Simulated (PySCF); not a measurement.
States of one metal complex from SC-NEVPT2 in the d shell, PySCF, above the ground state:

```json
{"2S+1": "2", "degeneracy": "3", "energy / cm⁻¹": "0", "f (electric dipole)": "–"}
{"2S+1": "2", "degeneracy": "2", "energy / cm⁻¹": "24901", "f (electric dipole)": "0"}
```

Q: Which of these complexes, all computed at model or optimised geometries, gave the data?
A. [Cu(NH3)2]2+ (d9, linear)
B. [Ti(CN)6]3- (d1, octahedral)
C. [MoO4]3- (d1, tetrahedral)
D. [Cu(NH3)4]2+ (d9, tetrahedral)

A: B. [Ti(CN)6]3- (d1, octahedral) has 2T2g, then 2Eg at 24901 cm⁻¹ (NEVPT2). The others: [Cu(NH3)4]2+ (d9, tetrahedral) has 2T2, then 2E at 5274 cm⁻¹ (NEVPT2); [MoO4]3- (d1, tetrahedral) has 2E, then 2T2 at 13949 cm⁻¹ (NEVPT2); [Cu(NH3)2]2+ (d9, linear) has 2A1g, then 2Eg at 6959, 2Eg at 9270 cm⁻¹ (NEVPT2).

The d shell alone is too small an active space for [MoO4]3- (an active orbital has only 0.56 squared overlap with the free ion's shell): its levels, fitted parameters, g values and moments show what this model gives and aren't sound predictions.

On [Ti(CN)6]3-: The ground state is orbitally degenerate in this regular structure, which would distort (Jahn–Teller). NEVPT2 lifts 2Eg from 21782 to 24901 cm⁻¹; on the d shell alone it tends to overshoot states that fill the eg-type orbitals. NEVPT2 on the d shell alone tends to put d–d bands too high for such charged or covalently bound ions.

Cost: 4 timed runs behind this (inputs of 5 to 17 atoms) took 2 to 45 s of wall time each, on one thread of various Arm Neoverse and Intel Xeon processors. The hosts were shared, so the times are rough.
